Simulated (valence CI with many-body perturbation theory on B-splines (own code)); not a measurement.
# From CI to CI+MBPT in Cf XVIII

Computed by relativistic CI+MBPT: three valence electrons over a frozen Dirac-Fock core [Xe] 4f14 5d10, radial functions for each j: 8 s, 8 p, 9 d, 9 f, 6 g, 3 h, 2 i, with the one-electron correlation potential Σ1, the two-electron term Σ2, the three-electron term Σ3, Breit, model QED; selected CI, second order for the rest (own B-spline code, finite nucleus).

No measured spectrum was set against this ion. As an estimate, terms of the open shell hold to a few per cent of their energy, and close levels can change places; configurations with another count of f electrons can be misplaced by thousands of cm⁻¹. Core correlation moves these levels by up to 21000 cm⁻¹, and in measured spectra 5 to 20 % of such shifts remained as error; rates that hang on mixing are uncertain with them.

Each rung adds one term. CI alone is the Dirac-Coulomb CI over the frozen core; QED comes last and gives the full result, which names the levels. Energies are above (5f5/2 6s^2) J=5/2 on the same rung, in cm⁻¹. A blank means that the level has no clear partner on that rung.

Levels are named by their leading jj configuration (3d3/2^4 stands for four electrons in 3d with j = 3/2), which in mixed levels can hold well under half, so a name can repeat and another be missing. Letters in brackets count levels of one name in rising energy.

```tsv
Level	CI alone
(5f7/2 6s^2) J=7/2	20278
(6s^2 6p1/2) J=1/2	6211
(5f5/2^2 6s) J=7/2	209139
(5f5/2^2 6s) J=9/2	214454
(5f5/2^2 6s) J=3/2	214640
(5f5/2 5f7/2 6s) J=11/2 [a]	229066
(5f5/2 5f7/2 6s) J=9/2 [a]	230138
(5f5/2 5f7/2 6s) J=9/2 [b]	239571
(5f7/2^2 6s) J=13/2	241370
(5f5/2 6s 6p1/2) J=3/2	233500
```

What do these energies become with core correlation, Breit and QED?

(5f7/2 6s^2) J=7/2 21021 (+743); (6s^2 6p1/2) J=1/2 21994 (+15784); (5f5/2^2 6s) J=7/2 199499 (-9640); (5f5/2^2 6s) J=9/2 205405 (-9048); (5f5/2^2 6s) J=3/2 207556 (-7084); (5f5/2 5f7/2 6s) J=11/2 [a] 220405 (-8661); (5f5/2 5f7/2 6s) J=9/2 [a] 223297 (-6841); (5f5/2 5f7/2 6s) J=9/2 [b] 231867 (-7704); (5f7/2^2 6s) J=13/2 232949 (-8421); (5f5/2 6s 6p1/2) J=3/2 234992 (+1492).

How does the ionisation energy move along the ladder, and which term matters most?

CI alone 321.70, + Σ1 324.24, + Σ2 325.24, + Σ3 325.22, + Breit 325.28, + QED 325.36 eV. The largest step is Σ1, 2.55 eV. NIST lists 334 ± 16 eV (theoretical).

The calculation behind this took 6.9 min of wall time on one thread of Intel Xeon Platinum 8259CL (Skylake/Cascade Lake). The host was shared with other jobs, which can slow a run.
